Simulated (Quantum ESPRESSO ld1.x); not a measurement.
Md XXIII, configuration [Xe] 4f14 5d10 6s1 (the NIST ground configuration). All-electron calculation, Dirac Kohn-Sham, relativistic LDA (MacDonald-Vosko exchange, VWN5 correlation), spin-unpolarised, spherical densities, point nucleus. Program: ld1.x of Quantum ESPRESSO 7.5.

X-ray form factor f0, the Fourier transform of the density (f0(0) = 79):

sin(theta)/lambda (1/angstrom)  f0 (electrons)
0.05                                    78.762
0.1                                     78.056
0.15                                    76.910
0.2                                     75.364
0.25                                    73.473
0.3                                     71.299
0.4                                     66.368
0.5                                     61.090
0.6                                     55.892
0.8                                     46.749
1                                       39.715
1.25                                    33.218
1.5                                     28.193
2                                       20.672

Time and hardware: the calculation behind this needed 0.89 s of wall time on one thread of Intel Xeon at 2.6 GHz. The host was shared with other jobs.
